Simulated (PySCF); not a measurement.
Isomers of C4H10F2OSi, one GFN2-xTB conformer each. Single-point energies are computed at PBE0/pcSseg-1 (PySCF, gas phase, no added dispersion term), electronic only.

Problem. Rank them by PBE0/pcSseg-1 energy, lowest first (kcal/mol).
A. `[F:1][CH2:2][O:3][C@@H:4]([F:5])[CH2:6][CH2:7][SiH3:8]` with F1–C2–O3–C4 71°, C2–O3–C4–F5 70°, O3–C4–C6–C7 65°, C4–C6–C7–Si8 62°
B. `[CH3:1][O:2][SiH2:3][CH2:4][C@H:5]([F:6])[CH2:7][F:8]` with C1–O2–Si3–C4 -67°, O2–Si3–C4–C5 -33°, Si3–C4–C5–F6 65°, C4–C5–C7–F8 -63°
C. `[CH3:1][O:2][SiH2:3][C@@H:4]([CH3:5])[CH:6]([F:7])[F:8]` with C1–O2–Si3–C4 -179°, O2–Si3–C4–C5 59°, Si3–C4–C6–F7 53°
D. `[CH3:1][O:2][CH2:3][CH2:4][Si@H:5]([F:6])[CH2:7][F:8]` with C1–O2–C3–C4 -168°, O2–C3–C4–Si5 40°, C3–C4–Si5–F6 43°, C4–Si5–C7–F8 -112°

Solution. D (0.0), C (6.1), B (15.3), A (29.0).

As drawn, the lowest has an Si–F bond, which the highest lacks. GFN2-xTB itself gives, in the same order: 8.3, 0.0, 6.1, 30.2. GFN2-xTB puts CO[SiH2][C@@H](C)C(F)F lowest instead; measured from each level's own lowest isomer, the values differ by up to 9.2 kcal/mol (CO[SiH2]C[C@H](F)CF: 6.1 against 15.3).

Problem. Which frontier levels, dipoles and rotational constants go with these structures?

Solution. 
| SMILES | HOMO (eV, PBE0/pcSseg-1) | LUMO (eV) | dipole (D) | A, B, C (MHz) |
| --- | --- | --- | --- | --- |
| COCC[Si@H](F)CF | -7.87 | 0.56 | 3.47 | 2193, 1058, 958.3 |
| CO[SiH2][C@@H](C)C(F)F | -8.30 | 0.52 | 2.99 | 3519, 847.2, 720.6 |
| CO[SiH2]C[C@H](F)CF | -7.93 | 0.69 | 1.48 | 2315, 1080, 929.4 |
| FCO[C@@H](F)CC[SiH3] | -8.74 | 0.85 | 0.87 | 2058, 1037, 805.1 |

Problem. As an exercise, what shares would exp(−E/RT) give at 2000 K from these electronic energies alone (no entropy, no degeneracies)?

Solution. RT = 3.974 kcal/mol: COCC[Si@H](F)CF 80.6 %, CO[SiH2][C@@H](C)C(F)F 17.6 %, CO[SiH2]C[C@H](F)CF 1.7 %, FCO[C@@H](F)CC[SiH3] 0.1 %.

Run times: 4 timed runs behind this (PBE0/pcSseg-1 NMR shielding; inputs of 18 atoms) took 41 to 70 s of wall time each, on one thread of Arm Neoverse N1 or Arm Neoverse V1. The hosts were shared with other jobs.
